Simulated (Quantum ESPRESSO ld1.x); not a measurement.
Values are calculated unless marked as measured or tabulated.
The aim is the radon ion Rn2+ in [Hg] 6p4. This ld1.x (Quantum ESPRESSO 7.5) run was made with `OMP_NUM_THREADS=1 ld1.x < ld1.in > ld1.out`. Can the result be used? Name any fault.

```
 &input
    zed=86.0,
    iswitch=1,
    rel=2,
    lsd=1,
    dft='PBESOL',
    config='[Hg] 6p4',
    lsmall=.true.,
    prefix='ld1',
    max_out_wfc=37,
    file_charge='ld1.rho',
 /
```

Output (excerpt):

```
     Program LD1 v.7.5 starts

 %%%%%%%%%%%%%%%%%%%%%%%%%%%%%%%%%%%%%%%%%%%%%%%%%%%%%%%%%%%%%%%%%%%%%%%%%%%%%%
     Error in routine ld1_readin (1):
     local spin density and spin-orbit not allowed
 %%%%%%%%%%%%%%%%%%%%%%%%%%%%%%%%%%%%%%%%%%%%%%%%%%%%%%%%%%%%%%%%%%%%%%%%%%%%%%

     stopping ...
```

Answer. No (refused). The line at issue: lsd=1. The program stops in ld1_readin with "local spin density and spin-orbit not allowed": spin polarisation goes with rel = 0 or 1 alone. The sound input gives -23614.15 hartree.
